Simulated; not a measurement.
Born–Oppenheimer molecular dynamics of CH₃AlSe (6 atoms, charge 0, multiplicity 1). It starts at the highest image of a converged band, a first-order saddle point between two minima.

Method: UKS PBE0-D4/def2-SVP.

```yaml
ensemble: NVE (velocity Verlet)
time_step: 0.5 fs
steps_asked: 200
starting_velocities_drawn_for: 100 K
seed: 7320
```

Frames 0.5 fs apart, positions in Å, forces in eV/Å.

Velocities at 25.0 fs (Å/ps):

```
C -18.36 -7.03 -11.46
Al -1.73 -7.52 2.02
Se 1.42 3.30 0.49
H 123.81 28.20 24.84
H 10.56 -14.34 30.80
H 19.13 13.08 -11.72
```

```xyz
6
Properties=species:S:1:pos:R:3:forces:R:3 time_fs=25.0 energy_less_start_eV=-1.389 T=2787
C -0.091 0.301 -0.950 -2.07 2.23 -1.10
Al 0.302 0.549 0.930 -0.25 -1.20 -0.77
Se -0.088 -1.692 0.159 -0.16 2.68 -0.51
H -1.183 1.093 -1.572 2.80 -3.08 2.02
H 0.674 0.327 -1.758 -0.29 -0.42 0.43
H 0.575 1.551 2.130 -0.03 -0.21 -0.07
6
Properties=species:S:1:pos:R:3:forces:R:3 time_fs=25.5 energy_less_start_eV=-1.590 T=3174
C -0.101 0.298 -0.956 -1.85 2.44 -0.83
Al 0.302 0.545 0.931 -0.22 -1.14 -0.85
Se -0.087 -1.690 0.159 -0.23 2.61 -0.51
H -1.118 1.103 -1.557 2.48 -3.23 1.97
H 0.679 0.319 -1.742 -0.14 -0.43 0.30
H 0.584 1.557 2.124 -0.04 -0.24 -0.08
6
Properties=species:S:1:pos:R:3:forces:R:3 time_fs=26.0 energy_less_start_eV=-1.810 T=3598
C -0.110 0.295 -0.962 -1.58 2.61 -0.54
Al 0.301 0.541 0.932 -0.19 -1.08 -0.92
Se -0.086 -1.688 0.159 -0.30 2.53 -0.52
H -1.047 1.106 -1.538 2.09 -3.34 1.88
H 0.683 0.311 -1.726 0.03 -0.45 0.19
H 0.594 1.563 2.118 -0.05 -0.27 -0.09
6
Properties=species:S:1:pos:R:3:forces:R:3 time_fs=26.5 energy_less_start_eV=-2.031 T=4019
C -0.120 0.293 -0.968 -1.07 2.60 -0.15
Al 0.300 0.537 0.933 -0.15 -1.03 -0.99
Se -0.086 -1.686 0.159 -0.38 2.45 -0.51
H -0.971 1.101 -1.514 1.46 -3.25 1.66
H 0.688 0.301 -1.709 0.20 -0.47 0.09
H 0.603 1.568 2.112 -0.06 -0.30 -0.10
6
Properties=species:S:1:pos:R:3:forces:R:3 time_fs=27.0 energy_less_start_eV=-2.209 T=4352
C -0.131 0.291 -0.974 -0.22 2.23 0.42
Al 0.299 0.533 0.933 -0.12 -0.97 -1.05
Se -0.085 -1.684 0.160 -0.45 2.38 -0.52
H -0.891 1.088 -1.486 0.50 -2.81 1.23
H 0.693 0.290 -1.691 0.36 -0.49 0.02
H 0.612 1.572 2.105 -0.07 -0.33 -0.10
6
Properties=species:S:1:pos:R:3:forces:R:3 time_fs=27.5 energy_less_start_eV=-2.271 T=4458
C -0.141 0.290 -0.980 1.15 1.22 1.29
Al 0.298 0.529 0.934 -0.08 -0.91 -1.11
Se -0.084 -1.682 0.160 -0.53 2.31 -0.53
H -0.810 1.068 -1.455 -0.94 -1.74 0.44
H 0.699 0.278 -1.674 0.48 -0.52 -0.01
H 0.621 1.576 2.098 -0.08 -0.35 -0.10
6
Properties=species:S:1:pos:R:3:forces:R:3 time_fs=28.0 energy_less_start_eV=-2.122 T=4157
C -0.151 0.289 -0.986 3.15 -0.77 2.61
Al 0.297 0.524 0.935 -0.05 -0.85 -1.16
Se -0.084 -1.680 0.160 -0.61 2.24 -0.54
H -0.731 1.044 -1.423 -2.94 0.29 -0.83
H 0.706 0.265 -1.657 0.54 -0.55 0.00
H 0.630 1.579 2.091 -0.09 -0.37 -0.09
6
Properties=species:S:1:pos:R:3:forces:R:3 time_fs=28.5 energy_less_start_eV=-1.702 T=3353
C -0.161 0.287 -0.992 5.60 -3.87 4.38
Al 0.296 0.520 0.935 -0.03 -0.78 -1.21
Se -0.083 -1.678 0.160 -0.68 2.17 -0.55
H -0.660 1.021 -1.393 -5.32 3.43 -2.58
H 0.715 0.250 -1.639 0.53 -0.57 0.04
H 0.639 1.580 2.084 -0.09 -0.39 -0.08
6
Properties=species:S:1:pos:R:3:forces:R:3 time_fs=29.0 energy_less_start_eV=-1.122 T=2274
C -0.169 0.285 -0.996 7.81 -7.44 6.15
Al 0.295 0.516 0.935 0.00 -0.72 -1.25
Se -0.082 -1.676 0.160 -0.76 2.10 -0.56
H -0.601 1.006 -1.369 -7.42 7.02 -4.38
H 0.725 0.234 -1.622 0.46 -0.57 0.09
H 0.647 1.581 2.076 -0.10 -0.39 -0.06
6
Properties=species:S:1:pos:R:3:forces:R:3 time_fs=29.5 energy_less_start_eV=-0.724 T=1543
C -0.176 0.282 -0.999 8.78 -9.66 7.03
Al 0.294 0.511 0.936 0.02 -0.65 -1.26
Se -0.082 -1.674 0.160 -0.83 2.01 -0.56
H -0.560 1.007 -1.355 -8.21 9.25 -5.31
H 0.735 0.217 -1.604 0.34 -0.55 0.15
H 0.655 1.581 2.069 -0.10 -0.40 -0.04
6
Properties=species:S:1:pos:R:3:forces:R:3 time_fs=30.0 energy_less_start_eV=-0.786 T=1642
C -0.181 0.276 -1.001 8.08 -9.00 6.45
Al 0.293 0.507 0.936 0.04 -0.60 -1.26
Se -0.081 -1.671 0.160 -0.89 1.91 -0.55
H -0.538 1.031 -1.355 -7.32 8.56 -4.80
H 0.747 0.198 -1.586 0.19 -0.49 0.18
H 0.663 1.580 2.061 -0.10 -0.39 -0.02
6
Properties=species:S:1:pos:R:3:forces:R:3 time_fs=30.5 energy_less_start_eV=-1.161 T=2323
C -0.184 0.269 -1.001 6.44 -6.02 4.86
Al 0.292 0.502 0.936 0.06 -0.54 -1.24
Se -0.081 -1.669 0.161 -0.94 1.80 -0.54
H -0.534 1.075 -1.365 -5.47 5.53 -3.28
H 0.759 0.178 -1.568 0.02 -0.40 0.19
H 0.671 1.578 2.053 -0.11 -0.38 0.00
```

Of the whole run (100 fs, mean temperature of the second half 2817 K): The conserved energy stayed within 4.9 meV per atom of its start (net change 0.34 meV per atom), so there is no drift, though single steps change it by up to 33 meV in the whole system, a sign of fast motions only just resolved. The system heated up, since it started high on the potential surface and ran downhill. A run of 0.1 ps of so small a system gives no equilibrium averages. The orbitals stay closed-shell, which can raise the energy where a bond breaks towards radicals; this wasn't checked here.

The run took 5.6 min on 2 threads of Intel(R) Xeon(R) Platinum 8488C (Sapphire Rapids), on a shared host, peak memory 0.23 GiB.
